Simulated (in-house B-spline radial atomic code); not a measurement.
Inner levels of meitnerium as electrons are removed. A shift is the extra binding of the orbital against the neutral atom ([Rn] 5f14 6d7 7s2). The density at the nucleus is averaged over the nuclear charge. Computed with a B-spline radial code for spherical atoms: Dirac-Hartree-Fock, average of the configuration, finite nuclei.

For ions that NIST doesn't list, the configuration is carried over from the isoelectronic series.

```tsv
ion	configuration	shift of 1s1/2 (eV)	radius of 1s1/2 (bohr)	Σ<r²> (bohr²)	change of density at nucleus (bohr⁻³)
Mt83+	[Ar] 3d8	6791.31	0.010339	0.24483	-317226
Mt84+	[Ar] 3d7	7072.39	0.010339	0.22972	-307645
Mt85+	[Ar] 3d6	7356.04	0.010339	0.2149	-297936
Mt86+	[Ar] 3d5	?	?	?	?
Mt87+	[Ar] 3d4	7931.08	0.010339	0.18613	-278126
Mt88+	[Ar] 3d3	8222.47	0.01034	0.17216	-268025
Mt89+	[Ar] 3d2	8516.44	0.01034	0.15846	-257792
Mt90+	[Ar] 3d1	8813.01	0.01034	0.14503	-247428
Mt91+	[Ne] 3s2 3p6	9112.17	0.01034	0.13185	-236933
Mt92+	[Ne] 3s2 3p5	9452.47	0.010338	0.11654	-255741
Mt93+	[Ne] 3s2 3p4	9795.22	0.010337	0.10144	-274879
Mt94+	[Ne] 3s2 3p3	10140.4	0.010336	0.086551	-294353
Mt95+	[Ne] 3s2 3p2	10488	0.010334	0.071859	-314168
Mt96+	[Ne] 3s2 3p1	?	?	?	?
Mt97+	[Ne] 3s2	11190.7	0.010331	0.043069	-354842
Mt98+	[Ne] 3s1	11549.9	0.01033	0.030137	-833045
Mt99+	[He] 2s2 2p6	11911.3	0.010329	0.017349	-1.31769e+06
Mt100+	[He] 2s2 2p5	?	?	?	?
Mt101+	[He] 2s2 2p4	13579.4	0.010318	0.012883	-1.46599e+06
Mt102+	[He] 2s2 2p3	14423.1	0.010312	0.010714	-1.54249e+06
Mt103+	[He] 2s2 2p2	15273.5	0.010306	0.0085874	-1.62058e+06
Mt104+	[He] 2s2 2p1	16130.3	0.0103	0.0065017	-1.70032e+06
Mt105+	[He] 2s2	16993.8	0.010293	0.0044562	-1.78172e+06
Mt106+	[He] 2s1	17838.3	0.010292	0.0023669	-3.59362e+06
Mt107+	1s2	18688.2	0.010287	0.00030648	-5.43284e+06
Mt108+	1s1	21277.6	0.010232	0.00015162	-1.38014e+07
```

Question: Fill in the row of Mt86+.

Answer: shift of 1s1/2 (eV): 7642.27; radius of 1s1/2 (bohr): 0.010339; Σ<r²> (bohr²): 0.20038; change of density at nucleus (bohr⁻³): -288096.

Question: Fill in the row of Mt96+.

Answer: shift of 1s1/2 (eV): 10838.1; radius of 1s1/2 (bohr): 0.010333; Σ<r²> (bohr²): 0.057366; change of density at nucleus (bohr⁻³): -334329.

Question: Fill in the row of Mt100+.

Answer: shift of 1s1/2 (eV): 12742.1; radius of 1s1/2 (bohr): 0.010324; Σ<r²> (bohr²): 0.015094; change of density at nucleus (bohr⁻³): -1.39107e+06.

Cost: 27 timed runs behind this took 0.07 to 2.5 s of wall time each (median 0.4 s), on one thread (processor not recorded).
